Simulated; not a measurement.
Reactions of H7NSeSi2, SMILES `N[SiH2][Se][SiH3]`.

Calculated with an electronic-structure code (gas phase, PBE0-D4/def2-TZVP geometries, no zero-point term in ΔE). CBS: MP2 limit from def2 TZ/QZ plus the TZ coupled-cluster correction, frozen cores. This one scheme is used for every species. Functionals use def2-TZVPP. Elements past krypton have def2 core potentials. For Ga, In, Sc, Se, Te outer-core shells are correlated without core-valence functions, which leaves a few kJ/mol of doubt a bond. Scalar relativity is left out up to krypton. One conformer a species, not always the lowest.

| reaction | CCSD/CBS(def2) (kJ/mol) | PBE0-D4 (kJ/mol) | PBE-D4 (kJ/mol) | r2SCAN-D4 (kJ/mol) |
| --- | --- | --- | --- | --- |
| `N[SiH2][Se][SiH3]` + H₂ → `N[SiH2][SeH]` + SiH₄ | 42 | 48 | 49 | 49 |
| `N[SiH2][Se][SiH3]` + `[NH2][Sc]([OH])[O][SiH3]` → `[NH2][Sc]([O][SiH3])[O][SiH3]` + `N[SiH2][SeH]` | -49 | -34 | -30 | -42 |
| `N[SiH2][Se][SiH3]` + `C[SeH]` → `C[Se][Se][SiH3]` + `N[SiH3]` | 62 | 61 | 56 | 63 |
| `N[SiH2][Se][SiH3]` + CH₃NH₂ → `NC[Se][SiH3]` + `N[SiH3]` | 117 | 117 | 113 | 117 |
| `N[SiH2][Se][SiH3]` + `N=CS` → `[SiH3]/N=C\S` + `N[SiH2][SeH]` | 31 | 33 | 29 | 26 |
| `N[SiH2][Se][SiH3]` + `C#[C][GaH][Cl]` → `[SiH3][Se][GaH][Cl]` + `C#C[SiH2]N` | -40 | -40 | -40 | -41 |
| `N[SiH2][Se][SiH3]` + `B[TeH]` → `B[Te][SiH2]N` + `[SiH3][SeH]` | 19 | 17 | 16 | 18 |
| `N[SiH2][Se][SiH3]` + H₂O → `O[SiH2][Se][SiH3]` + NH₃ | -39 | -36 | -36 | -41 |
| `N[SiH2][Se][SiH3]` + `C[O][In]([OH])[OH]` → `C[O][In]([OH])[O][SiH3]` + `N[SiH2][SeH]` | -38 | -24 | -18 | -32 |
| `N[SiH2][Se][SiH3]` + `C[SiH3]` → `[SiH3]C[Se][SiH3]` + `N[SiH3]` | 132 | 136 | 133 | 139 |

(1) Give the CCSD(T)/CBS values in the same order. (Best estimate.)

Largest T1 diagnostic: 0.017, for `C[O][In]([OH])[OH]`.

## Answers

(1) The program gave: 48, -45, 61, 116, 31, -40, 18, -38, -35, 131 kJ/mol.

Wall-clock times of runs on species here (2 to 14 atoms): PBE-D4/def2-TZVPP single point (26 runs), 0.1 to 9.5 s each on 2 to 4 threads, plus one NVIDIA H100 GPU for 2 of the runs; PBE0-D4/def2-TZVP vibrational analysis (20 runs), 0.15 s to 3.1 min each on 2 to 4 threads, plus one NVIDIA H100 GPU for 3 of the runs. They ran on various AMD EPYC, Arm Neoverse and Intel Xeon processors (where recorded). Some hosts and some GPUs were shared, and the program was a development build.
